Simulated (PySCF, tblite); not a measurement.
Isomers of C5H3N2O (doublet state), one GFN2-xTB conformer each. Single-point energies are computed at B3LYP/pcH-1 (PySCF, gas phase, no added dispersion term), electronic only. GFN2-xTB treats the open shell by occupation alone, and not every SCF solution was tested for stability.

Question: Rank them by B3LYP/pcH-1 energy, lowest first (kJ/mol).
A. `N#C[C@@H]1[CH]O[C@H]1C#N` [radical]
B. `N#C[C]1OC[C@@H]1C#N` [radical]
C. `N#C[C]1CO[C@H]1C#N` [radical]

Answer: B (0.0), C (30.5), A (52.0).

GFN2-xTB itself gives, in the same order: 0.0, 37.2, 71.7. Both levels put the same isomer lowest; measured from each level's own lowest isomer, the values differ by up to 19.7 kJ/mol (N#C[C@@H]1[CH]O[C@H]1C#N: 71.7 against 52.0).

Q: What happens when harmonic zero-point energies from GFN2-xTB frequencies are added?

A: 
```
                  SMILES  ZPE (kJ/mol)  electronic (kJ/mol)  with ZPE (kJ/mol)
     N#C[C]1OC[C@@H]1C#N         183.0                  0.0                0.0
      N#C[C]1CO[C@H]1C#N         179.4                 30.5               26.9
N#C[C@@H]1[CH]O[C@H]1C#N         180.2                 52.0               49.2
```

The zero-point energies span 3.6 kJ/mol. The order is unchanged.

Wall time of the runs with 11 atoms in the input: PySCF (3 runs), 36 to 67 s each. They ran on one thread of various AMD EPYC, Arm Neoverse and Intel Xeon processors. The times give a sense of scale. The hosts were shared with other jobs.
